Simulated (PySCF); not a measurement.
Job file and geometry (Å, from GFN2-xTB) of an NMR shielding run on C3H9AsBN, GIAO PBE0/pcSseg-1 NMR shielding, non-relativistic, gas phase in PySCF; density fitting, a coarse starting grid and PySCF grid level 2 are the driver's defaults:

```
$ OMP_NUM_THREADS=1 python probes_run.py task.json out

{"job": {"kind": "nmr", "xc": "PBE0", "basis": "pcSseg-1"}, "charge": 0, "multiplicity": 1}
C      2.501881     1.555705     0.700295
C      2.059830     0.721724    -0.046477
B      1.495541    -0.324910    -0.991506
N      1.090311    -1.543996    -0.471354
As    -1.566974    -0.695059     1.062279
C     -2.077613     0.359645    -0.518306
H      2.893130     2.284884     1.350666
H      1.387959    -0.108700    -2.140581
H      0.740890    -2.304658    -1.030379
H      1.231120    -1.794019     0.495778
H     -0.599107     0.316428     1.592187
H     -2.639594    -0.111546     1.945428
H     -2.255796     1.403336    -0.269236
H     -2.984069    -0.056989    -0.958349
H     -1.281922     0.306143    -1.259324
```

Q: What does the program print?

A: 
```
coarse grid: 55424 points
cycle   1  E = -2434.3258451416  dE = -4.945e-01  |g| = 8.104e-01  |ddm| = 3.406e+00
cycle   2  E = -2434.3034193513  dE =  2.243e-02  |g| = 7.290e-01  |ddm| = 9.849e-01
cycle   3  E = -2434.3795011259  dE = -7.608e-02  |g| = 2.536e-01  |ddm| = 6.303e-01
cycle   4  E = -2434.3939510479  dE = -1.445e-02  |g| = 9.292e-02  |ddm| = 2.108e-01
cycle   5  E = -2434.3958842791  dE = -1.933e-03  |g| = 2.058e-02  |ddm| = 7.524e-02
cycle   6  E = -2434.3959927389  dE = -1.085e-04  |g| = 3.973e-03  |ddm| = 1.799e-02
cycle   7  E = -2434.3959960267  dE = -3.288e-06  |g| = 1.438e-03  |ddm| = 4.681e-03
final grid: 117248 points
cycle   8  E = -2434.3960206316  dE =  4.233e-07  |g| = 2.079e-03  |ddm| = 3.517e-03
cycle   9  E = -2434.3960193692  dE =  1.262e-06  |g| = 3.184e-03  |ddm| = 3.728e-03
cycle  10  E = -2434.3960215667  dE = -2.197e-06  |g| = 3.006e-04  |ddm| = 2.167e-03
cycle  11  E = -2434.3960215875  dE = -2.077e-08  |g| = 6.436e-05  |ddm| = 2.322e-04
cycle  12  E = -2434.3960215886  dE = -1.118e-09  |g| = 1.538e-05  |ddm| = 5.971e-05
cycle  13  E = -2434.3960215886  dE = -4.457e-11  |g| = 2.073e-06  |ddm| = 8.879e-06
converged SCF energy = -2434.3960215886

GIAO shielding tensors (ppm)
atom      isotropic    diamagn.    paramagn.     s11        s22        s33       span
  0 C       81.898     262.090    -180.192     10.784     20.720    214.189    203.405
  1 C       91.585     256.655    -165.070    -12.890     -5.709    293.355    306.244
  2 B       72.920     196.559    -123.639     34.899     56.857    127.003     92.104
  3 N      132.140     318.391    -186.251     12.115    166.938    217.369    205.254
  4 As    1758.009    2877.303   -1119.294   1614.766   1752.101   1907.161    292.395
  5 C      190.632     249.824     -59.192    182.482    192.490    196.924     14.442
  6 H       29.163      33.725      -4.562     24.888     25.365     37.236     12.348
  7 H       27.079      29.648      -2.570     25.813     26.877     28.546      2.733
  8 H       27.190      30.558      -3.368     23.580     25.175     32.816      9.236
  9 H       26.966      31.827      -4.862     23.619     26.432     30.846      7.227
 10 H       28.567      32.549      -3.981     21.443     24.420     39.840     18.397
 11 H       28.753      30.199      -1.446     21.455     23.813     40.991     19.536
 12 H       30.174      30.756      -0.582     24.059     27.409     39.056     14.997
 13 H       31.202      29.419       1.783     25.691     27.773     40.142     14.450
 14 H       30.991      32.671      -1.680     24.663     29.997     38.312     13.649
```

Relativistic effects, spin–orbit coupling among them, are left out; they matter for As and for the light atoms bonded to it.

Size and cost of the density-fitted run: 171 basis functions, 37 s wall time on 1 thread of an Intel Xeon Platinum 8175M, shared host; peak memory 0.75 GiB.
